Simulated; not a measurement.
Neutral oganesson, configuration [Rn] 5f14 6d10 7s2 7p6 (a chosen configuration; the ground configuration is not known). All-electron calculation, Dirac Kohn-Sham, LDA (Slater exchange, Perdew-Wang correlation), spin-unpolarised, spherical densities, point nucleus. Program: a radial shooting solver on a logarithmic mesh with Libxc functionals.

Normalised radial functions P(r) = r R(r) (large component), r in bohr:

r           6p3/2    7s1/2    7p3/2
0.001296   0.0068   0.0922   0.0021
0.001785   0.0117   0.0978   0.0037
0.002458   0.0200   0.0989   0.0063
0.003386   0.0336   0.0925   0.0106
0.004662   0.0552   0.0749   0.0174
0.006421   0.0880   0.0426   0.0277
0.008772   0.1326  -0.0041   0.0417
0.01208    0.1891  -0.0628   0.0594
0.01664    0.2439  -0.1161   0.0767
0.02291    0.2665  -0.1340   0.0837
0.03155    0.2088  -0.0823   0.0655
0.04345    0.0327   0.0432   0.0101
0.05983   -0.2190   0.1690  -0.0690
0.08174   -0.3562   0.1535  -0.1118
0.1126    -0.1538  -0.0623  -0.0473
0.155      0.3142  -0.2500   0.0998
0.2135     0.4480  -0.0659   0.1385
0.294     -0.1415   0.3036  -0.0507
0.4049    -0.6796   0.1820  -0.2096
0.5531    -0.1803  -0.3584  -0.0263
0.7617     0.8588  -0.4034   0.2831
1.049      1.1757   0.2949   0.2224
1.445      0.7077   0.8674  -0.2113
1.989      0.2236   0.7859  -0.5888
2.74       0.0358   0.3904  -0.6465
3.743      0.0027   0.1159  -0.4648
5.154      0.0001   0.0178  -0.2274
7.098      0.0000   0.0012  -0.0719
9.775      0.0000   0.0000  -0.0132

6p3/2: eigenvalue -96.495 eV, 4 radial nodes at r = 0.0454, 0.126, 0.277, 0.585 bohr, <r> = 1.06 bohr, 90 % of the charge inside 1.49 bohr. 7s1/2: eigenvalue -27.989 eV, 6 radial nodes at r = 0.00856, 0.0394, 0.104, 0.225, 0.451, 0.933 bohr, <r> = 1.79 bohr, 90 % of the charge inside 2.55 bohr. 7p3/2: eigenvalue -5.674 eV, 5 radial nodes at r = 0.0454, 0.125, 0.275, 0.567, 1.26 bohr, <r> = 2.98 bohr, 90 % of the charge inside 4.44 bohr.

Cost: the calculation behind this took 0.29 s (wall time) on one thread (processor not recorded).
